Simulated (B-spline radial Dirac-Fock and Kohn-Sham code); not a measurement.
## Photoabsorption cross section of Hs⁶⁺ by shell

System: Hs⁶⁺, [Rn] 5f14 6d2 (predicted ground configuration).

Level of theory: the independent-particle Dirac-Slater model, thresholds from Dirac-Fock; a radial finite-basis atomic code.

Computed thresholds (eV): K 173114.0, L1 34848.0, L2 33790.4, L3 25072.8, M1 9378.7, M2 8887.3, M3 6782.7, M4 6036.7, M5 5664.1, N1 2715.5, N2 2481.0, N3 1886.1, N4 1524.0, N5 1424.1, N6 947.0, N7 918.9, O1 744.8, O2 641.8, O3 479.6, O4 328.3, O5 304.5, O6 126.8, O7 122.4, P1 190.1, P2 152.3, P3 118.5, P4 76.72, P5 74.07.

| photon energy (eV) | total (b) | K (%) | L (%) | M (%) | N (%) | O (%) | P (%) |
| --- | --- | --- | --- | --- | --- | --- | --- |
| 82.9 | 630300 | – | – | – | – | – | 100.0 |
| 115 | 193800 | – | – | – | – | – | 100.0 |
| 196 | 6.124e+06 | – | – | – | – | 92.0 | 8.0 |
| 256 | 821900 | – | – | – | – | 67.3 | 32.7 |
| 521 | 1.105e+06 | – | – | – | – | 92.6 | 7.4 |
| 763 | 999500 | – | – | – | – | 95.2 | 4.8 |
| 992 | 4.352e+06 | – | – | – | 82.8 | 16.5 | 0.8 |
| 1520 | 2.124e+06 | – | – | – | 81.4 | 17.8 | 0.9 |
| 2710 | 733900 | – | – | – | 81.9 | 17.1 | 1.0 |
| 4470 | 236900 | – | – | – | 80.6 | 18.0 | 1.4 |
| 17700 | 29590 | – | – | 72.7 | 21.1 | 5.5 | 0.8 |
| 20200 | 21160 | – | – | 72.7 | 21.0 | 5.5 | 0.8 |
| 21300 | 18490 | – | – | 72.7 | 21.0 | 5.5 | 0.8 |
| 22100 | 16830 | – | – | 72.7 | 21.0 | 5.6 | 0.8 |
| 23100 | 15030 | – | – | 72.6 | 20.9 | 5.6 | 0.8 |
| 26400 | 23840 | – | 55.2 | 32.5 | 9.4 | 2.5 | 0.4 |
| 31400 | 15000 | – | 54.3 | 33.1 | 9.5 | 2.6 | 0.4 |
| 56600 | 5686 | – | 73.7 | 19.1 | 5.5 | 1.5 | 0.3 |
| 95900 | 1465 | – | 74.2 | 18.7 | 5.3 | 1.5 | 0.3 |

Run: 11 s of CPU time on 1 thread of Intel(R) Xeon(R) Platinum 8488C (shared host), peak memory 0.47 GiB.
